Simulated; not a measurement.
Question: These are the eigenvalues of the occupied orbitals of an atom or ion with whole-number occupations (eV). Calculated with a radial shooting solver on a logarithmic mesh with Libxc functionals: Dirac Kohn-Sham, relativistic LDA (MacDonald-Vosko exchange, VWN5 correlation), spin-unpolarised, spherical densities, finite nucleus; Fermi nuclear charge, rms radius of each element as measured or else 0.836 A^(1/3) + 0.57 fm.

1s1/2: -155806.3
2s1/2: -30608.72
2p1/2: -29703.33
2p3/2: -22642.41
3s1/2: -8045.747
3p1/2: -7618.577
3p3/2: -5937.753
3d3/2: -5271.247
3d5/2: -4956.525
4s1/2: -2212.277
4p1/2: -2009.700
4p3/2: -1544.771
4d3/2: -1227.000
4d5/2: -1145.980
4f5/2: -724.9747
4f7/2: -701.8415
5s1/2: -545.6474
5p1/2: -459.3084
5p3/2: -333.8497
5d3/2: -207.8333
5d5/2: -189.3948
6s1/2: -104.7571
6p1/2: -77.7228
6p3/2: -57.0021
5f5/2: -47.6677
5f7/2: -44.6543
7s1/2: -28.2629

Which element is it, and in what charge state? The configuration may be excited. Open shells, if any, fill j = l - 1/2 first.

Answer: Z = 104, rutherfordium, charge +3: Rf3+ in [Rn] 5f14 7s1. The list shows which subshells hold electrons but not how many an open one holds; the 1s level, -5725.8 hartree, gives Z - s = 107.0 by -(Z - s)^2/2, which with screening and relativity narrows Z to a few neighbours, and the depths of the outer levels then fix element, charge and occupations together.

Timing: the calculation behind this took 0.19 s of wall time on one thread (processor not recorded).
